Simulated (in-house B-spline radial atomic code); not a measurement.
Inner-shell binding energies (edges) and X-ray emission energies of free atoms and ions, as differences of relaxed hole-state energies with first-order Breit, QED and recoil terms, without correlation or multiplet splittings, in NIST's listed ground configurations. For neutral atoms such line energies lie within some 1 to 5 eV of tabulated X-ray lines (up to 20 eV for the heaviest). Removing outer electrons raises all edges nearly alike, so lines move far less than edges. K = 1s, L1 = 2s, M5 = 3d5/2, N7 = 4f7/2. A dash marks a subshell that is part filled or wasn't run, or a line left out. Computed with a B-spline radial code for spherical atoms: Dirac-Hartree-Fock, average of the configuration, finite nuclei.

| ion | configuration | K edge (eV) | L1 edge (eV) | M5 edge (eV) | M5-N7 (eV) |
| --- | --- | --- | --- | --- | --- |
| At | [Xe] 4f14 5d10 6s2 6p5 | 95726.5 | 17495.2 | 2789.68 | 2582.77 |
| At+ | [Xe] 4f14 5d10 6s2 6p4 | 95736.4 | 17505.1 | 2799.54 | 2582.8 |
| At2+ | [Xe] 4f14 5d10 6s2 6p3 | ? | ? | ? | ? |
| At3+ | [Xe] 4f14 5d10 6s2 6p2 | 95759.4 | 17527.8 | 2822.22 | 2582.92 |
| At4+ | [Xe] 4f14 5d10 6s2 6p1 | ? | ? | ? | ? |
| At5+ | [Xe] 4f14 5d10 6s2 | 95785.9 | 17554 | 2848.16 | 2583.12 |
| At7+ | [Xe] 4f14 5d10 | 95818.4 | 17585.9 | 2880.04 | 2583.42 |

Fill in the row of At2+.

K edge (eV): 95747.5; L1 edge (eV): 17516; M5 edge (eV): 2810.43; M5-N7 (eV): 2582.85.

Fill in the row of At4+.

K edge (eV): 95772.3; L1 edge (eV): 17540.5; M5 edge (eV): 2834.82; M5-N7 (eV): 2583.01.

Timing: 35 timed runs behind this took 1.4 to 2.9 s of wall time each (median 1.7 s), on one thread (processor not recorded).
